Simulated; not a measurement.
Reactions of C2H7NSi2 (`NC#C[SiH2][SiH3]`).

Computed with an electronic-structure code on PBE0-D4/def2-TZVP structures; ΔE is electronic, products minus reactants. CCSD(T)/CBS is the MP2 limit (def2-TZVPP, def2-QZVPP) plus CCSD(T) − MP2 in def2-TZVPP, frozen cores. This one scheme is used for every species. Functionals use def2-TZVPP. B3LYP here is the variant with VWN-RPA as its local correlation; programs differ in this. One conformer a species, not always the lowest.

```tsv
reaction	B3LYP-D4 (eV)	r2SCAN-D4 (eV)
`NC#C[SiH2][SiH3]` + `CSS` → `CSS[SiH2][SiH3]` + `C#CN`	-0.14	-0.10
`NC#C[SiH2][SiH3]` + `N[SiH2][SiH2]Cl` → `NC#C[SiH3]` + `[SiH3]N[SiH2][SiH2]Cl`	-0.52	-0.45
`NC#C[SiH2][SiH3]` + H–F → `F[SiH2][SiH3]` + `C#CN`	-0.78	-0.73
`NC#C[SiH2][SiH3]` + `N=C(N)O` → `N=C(N)O[SiH3]` + `NC#C[SiH3]`	-0.81	-0.73
`NC#C[SiH2][SiH3]` + `[SiH3]OBCl` → `[SiH3][SiH2]OBCl` + `NC#C[SiH3]`	0.09	0.10
```

Question: Give the CCSD(T)/CBS values in the same order. (Best estimate.)

Answer: Computed: -0.18, -0.54, -0.74, -0.81, 0.11 eV.

Largest T1 diagnostic: 0.013, for `NC#C[SiH2][SiH3]`.

Wall-clock times of runs on species here: PBE0-D4/def2-TZVP vibrational analysis (11 runs), 1.2 s to 4 min each. They ran on 2 to 4 threads of various Arm Neoverse and Intel Xeon processors (where recorded). Some shared hosts; development build.
